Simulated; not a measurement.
Start from `C#[C][Ge]([F])([F])[O]C` and change one atom or group to get `C[O][Ge]([F])([F])[F]`.

PBE0-D4/def2-TZVP geometries, multiplicity 1. Each molecule was computed in one conformer, which needn't be the lowest.

Scalar relativity is left out up to krypton.

```json
{"property": "LUMO energy (PBE0/def2-TZVPP) / eV", "`C#[C][Ge]([F])([F])[O]C`": "-0.73"}
{"property": "HOMO energy (PBE0/def2-TZVPP) / eV", "`C#[C][Ge]([F])([F])[O]C`": "-8.84"}
{"property": "LUMO energy (PBE/def2-TZVPP) / eV", "`C#[C][Ge]([F])([F])[O]C`": "-1.68"}
{"property": "HOMO–LUMO gap (PBE0/def2-TZVPP) / eV", "`C#[C][Ge]([F])([F])[O]C`": "8.10"}
{"property": "size of the dipole moment (ωB97M-V/def2-TZVPP) / D", "`C#[C][Ge]([F])([F])[O]C`": "1.88"}
{"property": "size of the dipole moment (B3LYP/def2-TZVPP) / D", "`C#[C][Ge]([F])([F])[O]C`": "1.89"}
```

Q: What does the change do to each property? (Estimate.)

A: Computed: 
| property | `C[O][Ge]([F])([F])[F]` | shift |
| --- | --- | --- |
| LUMO energy (PBE0/def2-TZVPP) / eV | -1.03 | -0.30 |
| HOMO energy (PBE0/def2-TZVPP) / eV | -9.39 | -0.55 |
| LUMO energy (PBE/def2-TZVPP) / eV | -2.18 | -0.50 |
| HOMO–LUMO gap (PBE0/def2-TZVPP) / eV | 8.35 | 0.25 |
| size of the dipole moment (ωB97M-V/def2-TZVPP) / D | 2.61 | 0.73 |
| size of the dipole moment (B3LYP/def2-TZVPP) / D | 2.65 | 0.76 |

With PBE0 the HOMO falls by 0.55 eV and the LUMO falls by 0.30 eV, so the gap widens by about 0.25 eV. PBE moves the HOMO by -0.48 eV and ωB97M-V by -0.58 eV. Dipoles are sizes alone; their direction can turn.

B3LYP here is the variant with VWN-RPA as its local correlation; programs differ in this.

Positive LUMOs are unbound, so they and the gaps depend on the basis.

Wall-clock times of runs on species here (9 to 11 atoms): wB97M-V/def2-TZVPP single point (2 runs), 7 to 34 s each on 2 to 3 threads, plus one NVIDIA H100 GPU for one of the runs; PBE0-D4/def2-TZVP vibrational analysis, 2.4 min on one NVIDIA H100 GPU, with 3 threads. The processor wasn't recorded. Some GPUs were shared, and the program was a development build.
